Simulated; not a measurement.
Values are calculated unless marked as measured or tabulated.
Valence configurations of Fm III (all share [Rn]). Code: a radial shooting solver on a logarithmic mesh with Libxc functionals. Model: scalar-relativistic Kohn-Sham, r2SCAN, spin-polarised, spherical densities, finite nucleus; open shells are filled with parallel spins first (spin-orbit coupling, left out, can overturn this in heavy ions); meta-GGA in the generalised Kohn-Sham scheme; Fermi nuclear charge, rms radius 5.89 fm (estimated from 0.836 A^(1/3) + 0.57 fm). Energies are relative to 5f12; eigenvalues in eV for spin up.

valence           E (eV)  moment (Bohr magnetons)    e(5f)    e(6d)    e(7p)    e(7s)
5f12               0.000                        2  -20.353        -        -        -
5f10 7p2          27.777                        6  -37.481        -  -14.691        -
5f11.5 7s0.5       2.238                        3  -23.715        -        -  -16.649
5f10 6d2          16.267                        6  -30.549  -16.654        -        -
5f10 7s2          15.304                        4  -34.438        -        -  -19.499
5f8 7s2 7p2       64.056                        8  -52.853        -  -16.645  -25.136
5f11 7p1          11.338                        4  -28.811        -  -12.614        -
5f11.5 6d0.5       3.330                        3  -22.888  -13.756        -        -
5f10.5 7s1.5       9.825                        4  -30.774        -        -  -18.839
5f10.5 6d1 7s0.5  10.643                        5  -28.895  -16.347        -  -17.992

NIST lists [Rn] 5f12 as the ground configuration; this level of theory agrees among the configurations tried. The energies are those of spherical high-spin densities, not of single terms.

Cost: 10 timed runs behind this took 0.39 to 0.47 s of wall time each (median 0.41 s), on one thread (processor not recorded).
